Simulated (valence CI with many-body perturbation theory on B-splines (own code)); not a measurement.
The numbers below are computed, except where a source is named.
**Sensitivity of CI+MBPT for Ac⁵⁸⁺**

Method: configuration interaction combined with many-body perturbation theory (CI+MBPT): three valence electrons over a frozen Dirac-Fock core [Ar] 3d10, radial functions for each j: 6 s, 6 p, 5 d, 3 f, 1 g, with the one-electron correlation potential Σ1 (screened to all orders), the two-electron term Σ2, the three-electron term Σ3, Breit, model QED; selected single and double excitations, second order for the rest, scaled by the run's own slope (own B-spline code, finite nucleus).

The last digits are not significant, and no measured levels were compared; by estimate large intervals hold to a few tenths of a per cent, small ones and those within an open d or f shell to about a per cent.

The reference run has the lowest level (4s^2 4p1/2) J=1/2 and an ionisation energy of 3893.78 eV. Its largest variational space holds 2734 state functions.

Levels are named by their leading jj configuration (3d3/2^4 stands for four electrons in 3d with j = 3/2), which in mixed levels can hold well under half, so a name can repeat and another be missing. Letters in brackets count levels of one name in rising energy.

Changed runs:
A. lowest core n in screening and Σ2 1 → 3
B. averaging of valence orbitals over low configurations on → off
C. logarithmic knot step 0.27 → 0.2
D. correlating orbitals by l 3 3 3 2 1 → 0 0 0 0 0 (bad on purpose)

Excitation energies of the reference run in cm⁻¹, and shifts in cm⁻¹:

```
                     Level  Reference       A         B         C      D
        (4s 4p1/2^2) J=1/2    1115800    +3.6       +12      -3.7    -47
        (4s^2 4p3/2) J=3/2    2129330    -3.5      -2.1      -2.5   -138
(4s 4p1/2 4p3/2) J=3/2 [a]    3096300    -105       +17      -6.1   -907
    (4s 4p1/2 4p3/2) J=5/2    3188340     -43       +15      -6.1   -363
(4s 4p1/2 4p3/2) J=3/2 [b]    3311720     +69       +11      -6.0    +96
    (4s 4p1/2 4p3/2) J=1/2    3331180    +160       +10      -6.2   +116
        (4s^2 4d3/2) J=3/2    3877770    +184       +31      -1.5   +799
        (4s^2 4d5/2) J=5/2    4300660    +143       +32      -1.5   +569
     (4p1/2^2 4p3/2) J=3/2    4421000    +109       +19       -10   -312
(4s 4p1/2 4d3/2) J=3/2 [a]    4758210     -47       +39      -5.0   -647
    (4s 4p1/2 4d3/2) J=5/2    4843780    +9.1       +41      -5.0   -117
    (4s 4p1/2 4d3/2) J=1/2    4980240    +154       +48      -5.0   +626
    Ionisation energy (eV)    3893.78  +0.024  +0.00037  +0.00072  -0.19
```

Timing: 5 timed runs behind this took 21 to 46 s of wall time each (median 37 s), on one thread of Arm Neoverse N1. The hosts were shared with other jobs.
